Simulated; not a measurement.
Reactions of CH7AlClNSi, SMILES `[NH2][Al]([Cl])[CH2][SiH3]`.

Isolated molecules relaxed with PBE0-D4/def2-TZVP; ΔE leaves out vibrations. CBS: MP2 limit from def2 TZ/QZ plus the TZ coupled-cluster correction, frozen cores. This one scheme is used for every species. DFT in def2-TZVPP. For As, Ga, Mg, Se outer-core shells are correlated without core-valence functions, which leaves a few kJ/mol of doubt a bond. Scalar relativity is left out up to krypton. One conformer a species, not always the lowest.

| reaction | B2PLYP (eV) | ωB97X-V (eV) | PBE-D4 (eV) | HF/CBS(def2) (eV) |
| --- | --- | --- | --- | --- |
| `[NH2][Al]([Cl])[CH2][SiH3]` + `N=C(N)[SeH]` → `N=C(N)[Se][SiH3]` + `[CH3][Al]([NH2])[Cl]` | -0.56 | -0.54 | -0.58 | -0.53 |
| `[NH2][Al]([Cl])[CH2][SiH3]` + `NC[SiH2]S` → `NC[SiH2]S[SiH3]` + `[CH3][Al]([NH2])[Cl]` | -0.55 | -0.55 | -0.62 | -0.49 |
| `[NH2][Al]([Cl])[CH2][SiH3]` + `[OH][GaH2]` → `[SiH3][O][GaH2]` + `[CH3][Al]([NH2])[Cl]` | -1.02 | -0.95 | -0.80 | -1.24 |
| `[NH2][Al]([Cl])[CH2][SiH3]` + CH₃OH → `C[O][Al]([NH2])[Cl]` + `C[SiH3]` | -1.28 | -1.22 | -1.10 | -1.40 |
| `[NH2][Al]([Cl])[CH2][SiH3]` + `[SiH3][AsH2]` → `[SiH3]C[AsH][SiH3]` + `[NH2][AlH][Cl]` | 0.49 | 0.49 | 0.50 | 0.49 |
| `[NH2][Al]([Cl])[CH2][SiH3]` + `[OH][Mg][Cl]` → `[SiH3][O][Mg][Cl]` + `[CH3][Al]([NH2])[Cl]` | -1.22 | -1.13 | -1.02 | -1.42 |
| `[NH2][Al]([Cl])[CH2][SiH3]` + `N[SiH](N)[SiH3]` → `N[Si](N)([SiH3])[SiH3]` + `[CH3][Al]([NH2])[Cl]` | 0.13 | 0.11 | -0.04 | 0.25 |
| `[NH2][Al]([Cl])[CH2][SiH3]` + `O[SiH2][SeH]` → `O[SiH2][Se][SiH3]` + `[CH3][Al]([NH2])[Cl]` | -0.59 | -0.58 | -0.61 | -0.59 |
| `[NH2][Al]([Cl])[CH2][SiH3]` + `SSS` → `[SiH3]CSSS` + `[NH2][AlH][Cl]` | 0.58 | 0.57 | 0.54 | 0.63 |

Q: Give the CCSD(T)/CBS values in the same order. (Estimate.)

A: The calculation gave: -0.57, -0.56, -0.95, -1.19, 0.48, -1.16, 0.13, -0.61, 0.58 eV.

Largest T1 diagnostic: 0.015, for `[OH][GaH2]`.

Wall-clock times of runs on species here (4 to 15 atoms): PBE-D4/def2-TZVPP single point (22 runs), 0.6 to 11 s each on 2 to 4 threads, plus one NVIDIA H100 GPU for 2 of the runs; CCSD(T)/def2-TZVPP single point (22 runs), 2.3 s to 7 min each on 2 to 4 threads, plus one NVIDIA H100 GPU for 2 of the runs. They ran on various AMD EPYC, Arm Neoverse and Intel Xeon processors (where recorded). Some hosts and some GPUs were shared, and the program was a development build.
